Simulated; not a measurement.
`[GeH3][CH]1C=N1` + `C1=CN1` → `[GeH3][N]1C=C1` + `C1=NC1` at 400 K and 1 bar (ligand exchange at a Ge–C bond).

Program: an electronic-structure code. Geometries: PBE0-D4/def2-TZVP. ΔE: electronic, gas phase. CCSD(T)/CBS is the MP2 limit (def2-TZVPP, def2-QZVPP) plus CCSD(T) − MP2 in def2-TZVPP, frozen cores. For Ge outer-core shells are correlated without core-valence functions, which leaves a few kJ/mol of doubt a bond. Scalar relativity is left out up to krypton.

| species | CCSD(T)/CBS energy (Eh) | H − E (kJ/mol) | S (J/(mol·K)) |
| --- | --- | --- | --- |
| `[GeH3][CH]1C=N1` | -2209.82376 | 180.4 | 346.7 |
| `C1=CN1` | -132.46664 | 132.8 | 265.7 |
| `[GeH3][N]1C=C1` | -2209.77329 | 175.9 | 352.5 |
| `C1=NC1` | -132.51911 | 134.8 | 260.4 |

H − E and S are ideal-gas, rigid-rotor, harmonic terms from PBE0-D4/def2-TZVP, for one conformer and one mirror image of each species. 1 Eh = 2625.50 kJ/mol, R = 8.31446 J/(mol·K).

**Question.** By hand: ΔE, ΔH, ΔS and ΔG.

**Answer.** ΔE = (-2209.77329) + (-132.51911) − (-2209.82376) − (-132.46664) = -0.00200 Eh = -5.3 kJ/mol. Δ(H − E) = 175.9 + 134.8 − 180.4 − 132.8 = -2.5, so ΔH = -7.8 kJ/mol. ΔS = 352.5 + 260.4 − 346.7 − 265.7 = 0.5 J/(mol·K). ΔG = -7.8 − 400 × (0.5)/1000 = -8.0 kJ/mol.

**Question.** By hand: the equilibrium constant, and the temperature at which ΔG would vanish if ΔH and ΔS stayed fixed.

**Answer.** log₁₀ K = −ΔG/(RT ln 10) = 1.0. ΔH and −TΔS have one sign here, so there is no such temperature.

The number of gas molecules stays the same, so ΔS is small and ΔH decides. A doubt of 5 kJ/mol in ΔE shifts log₁₀ K by 0.7 here. Other conformers and mirror images would add mixing entropy, several J/(mol·K) or more a flexible species. These are equilibria of isolated gas molecules and say nothing of rates. Largest T1 diagnostic: 0.013 (customary marks: 0.02 for closed shells, 0.045 for open ones).

ΔS is within the doubt of such terms, so its sign, and with it that verdict, could turn.

Wall-clock times of runs on species here (6 to 9 atoms): PBE0-D4/def2-TZVPP single point (4 runs), 0.85 to 3.9 s each; PBE0-D4/def2-TZVP relaxation (4 runs), 6 to 54 s each; MP2/def2-QZVPP single point (4 runs), 4.4 to 34 s each; CCSD(T)/def2-TZVPP single point (4 runs), 6.5 s to 2.6 min each; PBE0-D4/def2-TZVP vibrational analysis (4 runs), 23 s to 3 min each. They ran on 2 threads of Arm Neoverse V1 or Arm Neoverse V2. The hosts were shared, so the times are rough. The program was a development build.
